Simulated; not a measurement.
Consider the redistribution: `BN[SiH](C)Cl` + `O[Si]Cl` → `BN[SiH2]Cl` + `CO[Si]Cl`.

Computed with an electronic-structure code on PBE0-D4/def2-TZVP structures; ΔE is electronic, products minus reactants. CBS: MP2 limit from def2 TZ/QZ plus the TZ coupled-cluster correction, frozen cores. This one scheme is used for every species. Functionals use def2-TZVPP. B3LYP here is the variant with VWN-RPA as its local correlation; programs differ in this. Each species was taken in one conformer, which may not be the lowest.

(1) Is it downhill or uphill in electronic energy at CCSD(T)/CBS, and by how much? (An estimate is asked.)

(2) What do these levels give: PBE0, B3LYP, SCS-MP2/def2-TZVPP, CCSD/def2-TZVPP, HF/def2-QZVPP, SCS-MP2/def2-QZVPP? (Estimate.)

Largest T1 diagnostic among the species: 0.014.

## Answers

(1) Computed: Uphill: ΔE = +105.4 kJ/mol.

(2) The calculation gave: PBE0 102.7, B3LYP 93.7, SCS-MP2/def2-TZVPP 99.8, CCSD/def2-TZVPP 101.6, HF/def2-QZVPP 87.7, SCS-MP2/def2-QZVPP 101.7 kJ/mol.

In def2-TZVPP, CCSD(T) changes the Hartree–Fock value by +13.9 kJ/mol (the triples alone add +0.6 kJ/mol) and MP2 changes it by +19.9 kJ/mol.

Wall-clock times of runs on species here (4 to 12 atoms): PBE0-D4/def2-TZVPP single point (4 runs), 1.1 to 4 s each on 2 to 4 threads; PBE0-D4/def2-TZVP vibrational analysis (3 runs), 26 to 85 s each on 2 threads. The processor was Arm Neoverse V1 (where recorded). Some hosts were shared, so the times are rough. The program was a development build.
